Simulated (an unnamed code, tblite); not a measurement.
Cost and result up the ladder for trans-NiI2(SMe2)2 (C4H12I2NiS2) (21 atoms). The state is a singlet with charge 0. Geometry: PBE-D4/def2-SVP.

Cartesian coordinates in Å:
```
Ni 0.0611 0.0603 -0.0582
I -1.0487 -1.5714 -1.6319
S 1.4896 -1.4090 0.7906
C 2.8642 -1.2636 -0.3999
C 1.0928 -3.1761 0.5455
H 2.5006 -1.4834 -1.4220
H 3.6705 -1.9649 -0.1076
H 3.2252 -0.2207 -0.3346
H 0.9199 -3.4154 -0.5198
H 1.9350 -3.7581 0.9698
H 0.1691 -3.3803 1.1177
I 1.2943 1.7306 1.3727
S -1.4432 1.5008 -0.8253
C -1.2098 3.2633 -0.4010
C -2.8119 1.1281 0.3230
H -1.0619 3.4108 0.6844
H -2.1030 3.8037 -0.7730
H -0.3081 3.6084 -0.9392
H -2.4764 1.2687 1.3685
H -3.6668 1.7947 0.0938
H -3.0924 0.0735 0.1464
```

The unnamed code on 2 threads of AMD EPYC 7R13 on a shared host and a share (18 GiB) of an NVIDIA H100 80GB HBM3; xTB runs through tblite. Times are rough, summed over both states, and most runs start from the orbitals of an earlier one. No level here is sound enough to serve as a yardstick. The other state is a triplet at its own geometry.

In the def2 sets I takes a core potential; there is no spin–orbit coupling. The xTB rows come from tblite. LC-ωPBE has ω = 0.4 bohr⁻¹. B3LYP takes the VWN-RPA correlation. Correlated methods freeze 27 core orbitals; core or outer-core shells of Ni, I are correlated, in sets that lack core-valence functions. Single mean-field runs in def2-TZVP are fitted with def2-universal-jkfit. The name describes the singlet; other states may take another shape.

Run but left out: HF/def2-TZVP, PBE-QIDH/def2-TZVP, MP2/def2-TZVP (singlet: restricted singlet, unstable towards broken spin symmetry).

Correlated methods converge slowly with the basis.

xTB has no spin-polarisation term.

```
                           level  functions  wall time  triplet − singlet (eV)                                  remarks
                         GFN2-xTB         73          –                    0.63                                        –
                         GFN1-xTB         85          –                    0.73                                        –
                PBE-D4/def2-TZVP        415      6.6 s                    0.37  restricted SCF unstable in HF (singlet)
B3LYP-D4/def2-TZVP (with forces)        415      8.2 s                   -0.07  restricted SCF unstable in HF (singlet)
             r2SCAN-D4/def2-TZVP        415       11 s                    0.00  restricted SCF unstable in HF (singlet)
 PBE0-D4/def2-TZVP (with forces)        415       11 s                   -0.16  restricted SCF unstable in HF (singlet)
               LC-ωPBE/def2-TZVP        415       11 s                    0.02  restricted SCF unstable in HF (singlet)
               RPA@PBE/def2-TZVP        415       18 s                    0.00  restricted SCF unstable in HF (singlet)
```
